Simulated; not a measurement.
Neutral mercury, 80 electrons, occupied as [Hg] (the NIST ground configuration). Calculated with a radial shooting solver on a logarithmic mesh with Libxc functionals: scalar-relativistic Kohn-Sham, B86b exchange with PBE correlation, spin-polarised, spherical densities, point nucleus.

Unscreened Slater integrals over Kohn-Sham orbitals (cm^-1). They are taken over the spin-up orbitals.

| integral | value |
|---|---|
| F0(6s,6s) | 73712 |
| F0(6s,5d) | 88733 |
| G2(6s,5d) | 20323 |
| F0(6s,5p) | 93297 |
| G1(6s,5p) | 5976.6 |
| F0(6s,4f) | 97911 |
| G3(6s,4f) | 2218.9 |
| F0(5d,5d) | 133280 |
| F2(5d,5d) | 67861 |
| F4(5d,5d) | 44594 |
| F0(5d,5p) | 154370 |
| F2(5d,5p) | 75091 |
| G1(5d,5p) | 89844 |
| G3(5d,5p) | 55475 |
| F0(5d,4f) | 175220 |
| F2(5d,4f) | 39627 |
| F4(5d,4f) | 18232 |
| G1(5d,4f) | 12233 |
| G3(5d,4f) | 11761 |
| G5(5d,4f) | 9479.5 |
| F0(5p,5p) | 189950 |
| F2(5p,5p) | 102280 |
| F0(5p,4f) | 234600 |
| F2(5p,4f) | 72362 |
| G2(5p,4f) | 26575 |
| G4(5p,4f) | 22749 |
| F0(4f,4f) | 415660 |
| F2(4f,4f) | 207420 |
| F4(4f,4f) | 132310 |
| F6(4f,4f) | 95831 |

Run time: the run behind this took 0.55 s of wall time on one thread (processor not recorded).
